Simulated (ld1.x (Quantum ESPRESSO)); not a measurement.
# Pseudopotential generation for radium: TM, PBE, non-relativistic.

Ra, norm-conserving Troullier–Martins (Kleinman–Bylander form), made with ld1.x (Quantum ESPRESSO) 7.5 (PBE, non-relativistic). Core [Xe] 4f14 5d10, reference 6s2 6p6 6d0 7s1.5 7p0 (charge +0.5). Waves: 6s (bound): rc 2.35 bohr; 6p (bound): rc 3.50 bohr; 6d (bound, empty): rc 2.90 bohr. Local part: all-electron potential smoothed inside 2.60 bohr (lloc = -1). Core correction: none.

Occupied shells without a wave of their own: 7s. They enter only through the test configuration that unscreens the potential.

All-electron outer shells of the reference configuration (PBE, non-relativistic, ld1.x):

| shell | level (eV) | outermost node (bohr) | outermost maximum (bohr) |
| --- | --- | --- | --- |
| 5d | -79.20 | 0.46 | 0.88 |
| 6s | -30.95 | 0.96 | 1.71 |
| 6p | -19.65 | 1.02 | 1.89 |
| 7s | -4.93 | 2.23 | 4.42 |
| 6d | -4.88 | 1.20 | 2.65 |
| 7p | -3.02 | 2.59 | 5.39 |

Calculated quality:

```
Cutoffs needed           : 25 Ry and 45 Ry (the cutoffs (Ry, on a coarse ladder) from which the occupation-weighted sum of valence levels, in a spherical-Bessel basis at the reference potential, stays within 10 and 1 mRy of its value at 400 Ry)
Ghost test               : no extra level below or beside the all-electron valence levels (s, p, d, f tested) (spherical-Bessel basis up to 400 Ry, 20 bohr box)
Largest excitation error : -282 meV (all-electron minus pseudo) for 6s2 6p6 6d0 7s0 7p0, out of 7 test configurations
```

Generation and tests took about 1.4 s on one core of a shared server CPU.
